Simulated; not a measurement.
Values are calculated unless marked as measured or tabulated.
Tb, configuration [Xe] 4f9 5d2 (not the ground configuration).

Level of theory: scalar-relativistic Kohn-Sham, BP86, spin-unpolarised, spherical densities, finite nucleus; Fermi nuclear charge, rms radius 5.06 fm (a radial shooting solver on a logarithmic mesh with Libxc functionals).

Energy parts (Ry):
total: -23418.9538
kinetic: 25201.5081
electron-nucleus: -57230.2775
Hartree: 9124.9281
exchange-correlation: -515.1125

Orbitals (lengths in bohr, moments of r in powers of bohr; r(90%) holds 90 % of the orbital's charge):
orbital	occ.	eigenvalue (Ry)	<r^2>	r(90%)
1s	2	-3811.524	0.0006316	0.0389
2s	2	-631.7785	0.009888	0.142
2p	6	-561.4494	0.007985	0.132
3s	2	-140.0788	0.06546	0.351
3p	6	-118.3825	0.06568	0.356
3d	10	-90.09021	0.05507	0.337
4s	2	-27.68290	0.3308	0.778
4p	6	-20.53806	0.3742	0.834
4d	10	-10.72704	0.4514	0.937
4f	9	-0.14974	1.226	1.62
5s	2	-3.40485	1.992	1.92
5p	6	-1.74777	2.867	2.34
5d	2	-0.07435	23.19	7.46
6s	0	-0.26436	21.64	6.53
6p	0	-0.09740	47.94	9.78

The highest occupied level is 5d at -1.012 eV. The configuration is held as typed, so some empty levels lie below it. The electron density at the nucleus is 7.206e+05 e/bohr^3 (large components only).

The calculation behind this took 0.36 s on one thread (processor not recorded).
